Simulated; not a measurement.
The ruthenium ion Ru26+, 18 electrons, occupied as [Ar]. Method: scalar-relativistic Kohn-Sham, r2SCAN, spin-unpolarised, spherical densities, finite nucleus; meta-GGA in the generalised Kohn-Sham scheme; Fermi nuclear charge, rms radius 4.4809 fm; computed with a radial shooting solver on a logarithmic mesh with Libxc functionals.

Local quantities along the radius. ELF = 1/(1 + alpha^2) is the electron localisation function; alpha = (tau - tau_W)/tau_unif compares the Pauli kinetic energy density with that of the uniform gas. tau is taken from the large components.

r (bohr)	ELF	alpha
0.001637	0.999	0.02289
0.002081	0.999	0.02341
0.002645	0.999	0.02447
0.003362	0.999	0.02625
0.004274	0.999	0.02901
0.005434	0.999	0.03323
0.006908	0.998	0.03975
0.008781	0.997	0.05012
0.01116	0.995	0.06743
0.01419	0.990	0.09813
0.01804	0.976	0.1566
0.02293	0.929	0.2760
0.02916	0.783	0.5260
0.03706	0.508	0.9838
0.04712	0.328	1.433
0.06038	0.385	1.265
0.07676	0.622	0.7799
0.09758	0.797	0.5047
0.124	0.815	0.4757
0.1577	0.544	0.9148
0.2005	0.148	2.396
0.2548	0.331	1.423
0.324	0.821	0.4668
0.4118	0.896	0.3407
0.5236	0.807	0.4892
0.6656	0.407	1.207
0.8461	0.034	5.355
1.076	0.000	48.08

On this mesh the ELF has minima near r = 0.054, 0.20 bohr, which separate the shells, and maxima near 0.11 (0.83), 0.41 (0.90).

The calculation behind this took 0.06 s (wall time) on one thread (processor not recorded).
